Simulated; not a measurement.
No30+, 72 electrons, occupied as [Xe] 4f14 5d4.

Calculated with a radial shooting solver on a logarithmic mesh with Libxc functionals: scalar-relativistic Kohn-Sham, PBE, spin-polarised, spherical densities, finite nucleus; open shells are filled with parallel spins first (spin-orbit coupling, left out, can overturn this in heavy ions); Fermi nuclear charge, rms radius 5.9 fm (estimated from 0.836 A^(1/3) + 0.57 fm).

Energy parts (hartree):
part                       energy
total                 -36163.3542
kinetic                44777.8042
electron-nucleus      -91232.6061
Hartree                10826.5500
exchange-correlation    -535.1023

Orbitals (lengths in bohr, moments of r in powers of bohr):
| orbital | occ. | eigenvalue (hartree) | <1/r> |
|---|---|---|---|
| 1s up | 1 | -5542.523 | 149.8 |
| 1s down | 1 | -5542.522 | 149.8 |
| 2s up | 1 | -1105.993 | 35.39 |
| 2s down | 1 | -1105.938 | 35.39 |
| 2p up | 3 | -887.0954 | 27.63 |
| 2p down | 3 | -887.0460 | 27.63 |
| 3s up | 1 | -311.6891 | 12.90 |
| 3s down | 1 | -311.6642 | 12.90 |
| 3p up | 3 | -252.2634 | 10.76 |
| 3p down | 3 | -252.2367 | 10.76 |
| 3d up | 5 | -208.8400 | 9.843 |
| 3d down | 5 | -208.7972 | 9.843 |
| 4s up | 1 | -106.4525 | 5.685 |
| 4s down | 1 | -106.4022 | 5.683 |
| 4p up | 3 | -86.98392 | 4.853 |
| 4p down | 3 | -86.93778 | 4.852 |
| 4d up | 5 | -70.35163 | 4.384 |
| 4d down | 5 | -70.29582 | 4.385 |
| 4f up | 7 | -53.88475 | 4.058 |
| 4f down | 7 | -53.82728 | 4.060 |
| 5s up | 1 | -46.77221 | 2.766 |
| 5s down | 1 | -46.53126 | 2.777 |
| 5p up | 3 | -39.89875 | 2.412 |
| 5p down | 3 | -39.62050 | 2.418 |
| 5d up | 4 | -33.42767 | 2.162 |
| 5d down | 0 | -33.14160 | 2.163 |
| 6s up | 0 | -26.17287 | 1.597 |
| 6s down | 0 | -26.00507 | 1.589 |
| 6p up | 0 | -23.13452 | 1.429 |
| 6p down | 0 | -22.98905 | 1.425 |

The highest occupied level is 5d up at -909.61 eV. The density falls to 0.001 e/bohr^3 at r = 1.44 bohr.

The run behind this took 0.29 s (wall time) on one thread (processor not recorded).
